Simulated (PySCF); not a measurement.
A species of formula C6H9FO has this rotational fingerprint, computed with PBE0/pcSseg-1 in PySCF (dipole) on a GFN2-xTB geometry, gas phase:

| Property | Result |
| --- | --- |
| Rotational constants | A = 2533, B = 2227, C = 1611 MHz |
| Dipole components | \|μa\| = 2.70 D, \|μb\| = 0.57 D, \|μc\| = 0.27 D |
| Inertial defect | -112.66 u·Å² |
| κ | 0.34 |

Problem. Which candidate fits, each taken in the one conformer that was computed?
A. `[CH3:1][C@@:2]12[CH2:3][CH2:4][CH2:5][C@:6]1([F:7])[O:8]2` with C1–C2–C3–C4 167°, C2–C3–C4–C5 -28°, C3–C4–C5–C6 29°, C4–C5–C6–F7 -168°
B. `[CH2:1]=[C:2]([CH3:3])/[C:4](=[CH:5]/[F:6])[O:7][CH3:8]` with C1–C2–C4–C5 180°, C2–C4–O7–C8 180°
C. `[F:1][CH2:2][CH2:3][C@@H:4]1[CH:5]=[CH:6][CH2:7][O:8]1` with F1–C2–C3–C4 -179°, C2–C3–C4–C5 176°
D. `[O:1]=[C:2]1[CH2:3][CH2:4][CH2:5][CH2:6][C@H:7]1[F:8]` with O1–C2–C3–C4 -113°, C2–C3–C4–C5 -58°, C3–C4–C5–C6 58°, C4–C5–C6–C7 -58°

Solution. D. It is O=C1CCCC[C@H]1F, an asymmetric top, point group C1. The candidates at the same level (rigid rotor, commonest isotopes):

```tsv
SMILES	A (MHz)	B (MHz)	C (MHz)	μa (D)	μb (D)	μc (D)	Δ (u·Å²)	point group	rotor
C=C(C)/C(=C/F)OC	3080	1574	1055	0.35	0.19	0.00	-6.35	Cs	asymmetric top
FCC[C@@H]1C=CCO1	5350	1071	974.8	2.65	0.99	0.22	-48.06	C1	near-prolate asymmetric top
O=C1CCCC[C@H]1F	2533	2227	1611	2.70	0.57	0.27	-112.66	C1	asymmetric top
C[C@@]12CCC[C@]1(F)O2	2795	2411	1598	1.63	1.25	1.57	-74.18	C1	asymmetric top
```

`C[C@@]12CCC[C@]1(F)O2` has A 10 % too high; `FCC[C@@H]1C=CCO1` has A 111 % too high; `C=C(C)/C(=C/F)OC` has C 34 % too low. No structure here is proved a minimum.

Timing: 4 timed runs behind this (PBE0/pcSseg-1 NMR shielding; inputs of 17 atoms) took 22 to 56 s of wall time each, on one thread of Intel Xeon Platinum 8488C or Intel Xeon at 2.7 GHz (where recorded). Some hosts were shared with other jobs.
